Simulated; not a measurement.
Relaxation of [CH2Cl]+ (start shape: T-shaped, trans H/H). Method: frozen-core CCSD(T)/def2-TZVP, restricted.

Input:
```yaml
crystal:
  periodic: [false, false, false]
  atoms:
    - { symbol: C, position_ang: [-0.4407, 0.0, 0.0] }
    - { symbol: H, position_ang: [-0.4407, 0.0, 1.0596] }
    - { symbol: H, position_ang: [-0.4407, 0.0, -1.0596] }
    - { symbol: Cl, position_ang: [1.3221, 0.0, 0.0] }
basis:
  gaussian: { orbitals: def2-TZVP }
correlation:
  method: ccsd_t
scf:
  omitted_lower_state_checks: [cluster_reference, increment]
total_charge: 1
magnetization:
  spin_polarized: false
relax:
  f_tol: 0.004
  max_steps: 150
  escape_saddle: false
```

Output:

```
[...]
cycle   8  -9.59651806 eV  change   -2.0e-5 eV  update   2.8e-5  0.13 s
cycle   9  -9.59650866 eV  change    9.4e-6 eV  update   6.8e-6  0.15 s
cycle  10  -9.59650760 eV  change    1.1e-6 eV  update   1.7e-6  0.13 s
perturbative tasks: 0 of 660
perturbative tasks: 33 of 660
perturbative tasks: 66 of 660
perturbative tasks: 99 of 660
perturbative tasks: 132 of 660
perturbative tasks: 165 of 660
perturbative tasks: 198 of 660
perturbative tasks: 231 of 660
perturbative tasks: 264 of 660
perturbative tasks: 297 of 660
perturbative tasks: 330 of 660
perturbative tasks: 363 of 660
perturbative tasks: 396 of 660
perturbative tasks: 429 of 660
perturbative tasks: 462 of 660
perturbative tasks: 495 of 660
perturbative tasks: 528 of 660
perturbative tasks: 561 of 660
perturbative tasks: 594 of 660
perturbative tasks: 627 of 660
perturbative correction -0.44010507 eV, -0.0161735631 hartree
the calculation of the forces begins
relax step   7: F+E_penalty+E_count = -13566.77594380 eV  Δ(F+E_penalty+E_count) = -2.808e-4 eV  max|allowed force component| = 5.077e-3 eV/Å  Δτ_max = 0.0032 Å  (31 SCF iters, accepted)
these checks for a lower state are left out or cut short: starts, cluster_reference, orbital_swaps, neighbouring_geometries, increment
integrals: 0.06 GiB planned
568 factors; integrals over basis functions are off by at most 7.8e-4 eV
mean field: 0.11 GiB planned
mean field -13556.73940703 eV, -498.2009841204 hartree, gradient 9.6e-6 eV, S^2 0.000000; 0 other end points of the search recorded, 0 dependent functions left out
6 core orbitals not correlated
reference -13556.73940703 eV, -498.2009841204 hartree; 6, 6 occupied and 68, 68 virtual orbitals, 568 factors
densities: 0.24 GiB planned
second order -8.75469938 eV of doubles, -0.00000000 eV of singles
coupled cluster: 0.18 GiB planned
cycle   1  -9.23989542 eV  change   -4.9e-1 eV  update   8.5e-2  0.12 s
cycle   2  -9.51602869 eV  change   -2.8e-1 eV  update   2.7e-2  0.13 s
cycle   3  -9.60542665 eV  change   -8.9e-2 eV  update   2.1e-2  0.11 s
cycle   4  -9.59611652 eV  change    9.3e-3 eV  update   8.3e-3  0.13 s
cycle   5  -9.59648037 eV  change   -3.6e-4 eV  update   2.5e-3  0.11 s
cycle   6  -9.59647495 eV  change    5.4e-6 eV  update   5.0e-4  0.10 s
cycle   7  -9.59648848 eV  change   -1.4e-5 eV  update   9.7e-5  0.12 s
cycle   8  -9.59650858 eV  change   -2.0e-5 eV  update   2.8e-5  0.12 s
cycle   9  -9.59649921 eV  change    9.4e-6 eV  update   6.8e-6  0.12 s
cycle  10  -9.59649852 eV  change    6.8e-7 eV  update   1.7e-6  0.12 s
perturbative tasks: 0 of 660
perturbative tasks: 33 of 660
perturbative tasks: 66 of 660
perturbative tasks: 99 of 660
perturbative tasks: 132 of 660
perturbative tasks: 165 of 660
perturbative tasks: 198 of 660
perturbative tasks: 231 of 660
perturbative tasks: 264 of 660
perturbative tasks: 297 of 660
perturbative tasks: 330 of 660
perturbative tasks: 363 of 660
perturbative tasks: 396 of 660
perturbative tasks: 429 of 660
perturbative tasks: 462 of 660
perturbative tasks: 495 of 660
perturbative tasks: 528 of 660
perturbative tasks: 561 of 660
perturbative tasks: 594 of 660
perturbative tasks: 627 of 660
perturbative correction -0.44003729 eV, -0.0161710723 hartree
the calculation of the forces begins
relax step   8: F+E_penalty+E_count = -13566.77594285 eV  Δ(F+E_penalty+E_count) = +9.488e-7 eV  max|allowed force component| = 1.244e-2 eV/Å  Δτ_max = 0.0004 Å  (27 SCF iters, rejected (line search))
these checks for a lower state are left out or cut short: starts, cluster_reference, orbital_swaps, neighbouring_geometries, increment
integrals: 0.06 GiB planned
568 factors; integrals over basis functions are off by at most 7.8e-4 eV
mean field: 0.11 GiB planned
mean field -13556.73936962 eV, -498.2009827455 hartree, gradient 1.3e-6 eV, S^2 0.000000; 0 other end points of the search recorded, 0 dependent functions left out
6 core orbitals not correlated
reference -13556.73936962 eV, -498.2009827455 hartree; 6, 6 occupied and 68, 68 virtual orbitals, 568 factors
densities: 0.24 GiB planned
second order -8.75463612 eV of doubles, -0.00000000 eV of singles
coupled cluster: 0.18 GiB planned
cycle   1  -9.23981708 eV  change   -4.9e-1 eV  update   8.5e-2  0.12 s
cycle   2  -9.51597760 eV  change   -2.8e-1 eV  update   2.7e-2  0.11 s
cycle   3  -9.60541913 eV  change   -8.9e-2 eV  update   2.1e-2  0.12 s
cycle   4  -9.59610810 eV  change    9.3e-3 eV  update   8.3e-3  0.11 s
cycle   5  -9.59647057 eV  change   -3.6e-4 eV  update   2.5e-3  0.12 s
cycle   6  -9.59646576 eV  change    4.8e-6 eV  update   5.0e-4  0.13 s
cycle   7  -9.59647867 eV  change   -1.3e-5 eV  update   9.8e-5  0.12 s
cycle   8  -9.59649956 eV  change   -2.1e-5 eV  update   2.8e-5  0.12 s
cycle   9  -9.59649053 eV  change    9.0e-6 eV  update   6.8e-6  0.13 s
cycle  10  -9.59648934 eV  change    1.2e-6 eV  update   1.7e-6  0.13 s
perturbative tasks: 0 of 660
perturbative tasks: 33 of 660
perturbative tasks: 66 of 660
perturbative tasks: 99 of 660
perturbative tasks: 132 of 660
perturbative tasks: 165 of 660
perturbative tasks: 198 of 660
perturbative tasks: 231 of 660
perturbative tasks: 264 of 660
perturbative tasks: 297 of 660
perturbative tasks: 330 of 660
perturbative tasks: 363 of 660
perturbative tasks: 396 of 660
perturbative tasks: 429 of 660
perturbative tasks: 462 of 660
perturbative tasks: 495 of 660
perturbative tasks: 528 of 660
perturbative tasks: 561 of 660
perturbative tasks: 594 of 660
perturbative tasks: 627 of 660
perturbative correction -0.44008584 eV, -0.0161728564 hartree
the calculation of the forces begins
relax step   9: F+E_penalty+E_count = -13566.77594480 eV  Δ(F+E_penalty+E_count) = -1.010e-6 eV  max|allowed force component| = 6.115e-6 eV/Å  Δτ_max = 0.0001 Å  (26 SCF iters, accepted)
these checks for a lower state are left out or cut short: cluster_reference, increment
integrals: 0.06 GiB planned
568 factors; integrals over basis functions are off by at most 7.8e-4 eV
mean field: 0.11 GiB planned
mean field evaluation 96: about -13556.7369 eV, gradient 4.6e-1 eV
mean field -13556.73936962 eV, -498.2009827455 hartree, gradient 1.3e-6 eV, S^2 0.000000; 1 other end points of the search recorded, 0 dependent functions left out
6 core orbitals not correlated
reference -13556.73936962 eV, -498.2009827455 hartree; 6, 6 occupied and 68, 68 virtual orbitals, 568 factors
densities: 0.24 GiB planned
second order -8.75463612 eV of doubles, -0.00000000 eV of singles
coupled cluster: 0.18 GiB planned
cycle   1  -9.23981708 eV  change   -4.9e-1 eV  update   8.5e-2  0.13 s
cycle   2  -9.51597760 eV  change   -2.8e-1 eV  update   2.7e-2  0.13 s
cycle   3  -9.60541913 eV  change   -8.9e-2 eV  update   2.1e-2  0.13 s
cycle   4  -9.59610810 eV  change    9.3e-3 eV  update   8.3e-3  0.13 s
cycle   5  -9.59647057 eV  change   -3.6e-4 eV  update   2.5e-3  0.12 s
cycle   6  -9.59646576 eV  change    4.8e-6 eV  update   5.0e-4  0.12 s
cycle   7  -9.59647867 eV  change   -1.3e-5 eV  update   9.8e-5  0.13 s
cycle   8  -9.59649955 eV  change   -2.1e-5 eV  update   2.8e-5  0.12 s
cycle   9  -9.59649054 eV  change    9.0e-6 eV  update   6.8e-6  0.11 s
cycle  10  -9.59648930 eV  change    1.2e-6 eV  update   1.7e-6  0.13 s
perturbative tasks: 0 of 660
perturbative tasks: 33 of 660
perturbative tasks: 66 of 660
perturbative tasks: 99 of 660
perturbative tasks: 132 of 660
perturbative tasks: 165 of 660
perturbative tasks: 198 of 660
perturbative tasks: 231 of 660
perturbative tasks: 264 of 660
perturbative tasks: 297 of 660
perturbative tasks: 330 of 660
perturbative tasks: 363 of 660
perturbative tasks: 396 of 660
perturbative tasks: 429 of 660
perturbative tasks: 462 of 660
perturbative tasks: 495 of 660
perturbative tasks: 528 of 660
perturbative tasks: 561 of 660
perturbative tasks: 594 of 660
perturbative tasks: 627 of 660
perturbative correction -0.44008584 eV, -0.0161728561 hartree
the calculation of the forces begins
Total energy: -13566.77594475 eV, -498.5698200786 hartree
Atom 0 at    -0.133826    -0.000000    -0.000000 Å, force     0.000006    -0.000000    -0.000000 eV/Å
Atom 1 at    -0.664211     0.000000     0.953656 Å, force    -0.000002     0.000000    -0.000004 eV/Å
Atom 2 at    -0.664211     0.000000    -0.953656 Å, force    -0.000002     0.000000     0.000004 eV/Å
Atom 3 at     1.462249    -0.000000    -0.000000 Å, force    -0.000002     0.000000    -0.000000 eV/Å
Dipole moment:    -0.557248    -0.000000    -0.000000 e Å
Checks for a lower state left out: cluster_reference, increment
```

Vibrations at the relaxed geometry, end of the output:

```
perturbative tasks: 231 of 660
perturbative tasks: 264 of 660
perturbative tasks: 297 of 660
perturbative tasks: 330 of 660
perturbative tasks: 363 of 660
perturbative tasks: 396 of 660
perturbative tasks: 429 of 660
perturbative tasks: 462 of 660
perturbative tasks: 495 of 660
perturbative tasks: 528 of 660
perturbative tasks: 561 of 660
perturbative tasks: 594 of 660
perturbative tasks: 627 of 660
perturbative correction -0.43974023 eV, -0.0161601553 hartree
the calculation of the forces begins
Total energy: -13566.77594343 eV, -498.5698200301 hartree
Atom 0 at    -0.133826    -0.000000     0.000000 Å, force    -0.000005    -0.000000    -0.000000 eV/Å
Atom 1 at    -0.664211     0.000000     0.953656 Å, force     0.000001    -0.000000    -0.000005 eV/Å
Atom 2 at    -0.664211     0.000000    -0.953656 Å, force     0.000001     0.000000     0.000005 eV/Å
Atom 3 at     1.462249    -0.000000     0.000000 Å, force     0.000004     0.000000    -0.000000 eV/Å
Dipole moment:    -0.557248     0.000000    -0.000000 e Å
Vibrations: 1055.96 1057.37 1145.65 1481.34 3092.15 3231.45 cm⁻¹, zero-point energy 0.685874 eV
Checks for a lower state left out: cluster_reference, increment
```

Outcome: the intended bonds are there, in a shape that is trigonal planar; minimum. The T1 diagnostic is 0.024, a warning sign for a single-reference method. Bonds are judged by distance (1.2 times the sum of covalent radii, 1.32 for bridging hydrogen, 1.5 where pieces are held stiffly; atoms across a flat four-ring of two O, N, S or halogen bridges, and doubly bridged s-block atoms, are not joined).
